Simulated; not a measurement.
Species: Sb IV. Configuration: [Kr] 4d10 5d2 (not the ground configuration). Method: scalar-relativistic Kohn-Sham, OLYP, spin-unpolarised, spherical densities, point nucleus; computed with a radial shooting solver on a logarithmic mesh with Libxc functionals.

Unscreened Slater integrals over Kohn-Sham orbitals (eV). Empty in this configuration: 5s.

integral     value
F0(5d,5d)   7.8237
F2(5d,5d)   4.2730
F4(5d,5d)   2.9019
F0(5d,4d)   9.9961
F2(5d,4d)   2.0520
F4(5d,4d)  0.87709
G0(5d,4d)  0.50753
G2(5d,4d)  0.60078
G4(5d,4d)  0.48547
F0(5d,4p)   10.137
F2(5d,4p)   1.7539
G1(5d,4p)  0.72214
G3(5d,4p)  0.54358
F0(5d,4s)   10.196
G2(5d,4s)  0.68619
F0(5d,5s)   9.1659
G2(5d,5s)   2.9289
F0(4d,4d)   24.499
F2(4d,4d)   12.418
F4(4d,4d)   8.2246
F0(4d,4p)   26.396
F2(4d,4p)   13.388
G1(4d,4p)   17.018
G3(4d,4p)   10.521
F0(4d,4s)   27.159
G2(4d,4s)   12.891
F0(4d,5s)   15.091
G2(4d,5s)   2.0493
F0(4p,4p)   28.815
F2(4p,4p)   15.143
F0(4p,4s)   29.817
G1(4p,4s)   20.295
F0(4p,5s)   15.452
G1(4p,5s)   1.1500
F0(4s,4s)   30.948
F0(4s,5s)   15.587
G0(4s,5s)  0.78754
F0(5s,5s)   12.424

Derived for the open shells (J is the average intra-shell exchange parameter used in DFT+U). 5d: Racah B = F2/49 - 5 F4/441 = 0.05430 eV, C = 35 F4/441 = 0.2303 eV, C/B = 4.24, F4/F2 = 0.679, J = (F2 + F4)/14 = 0.5125 eV.

Time and hardware: the run behind this took 0.15 s on one thread (processor not recorded).
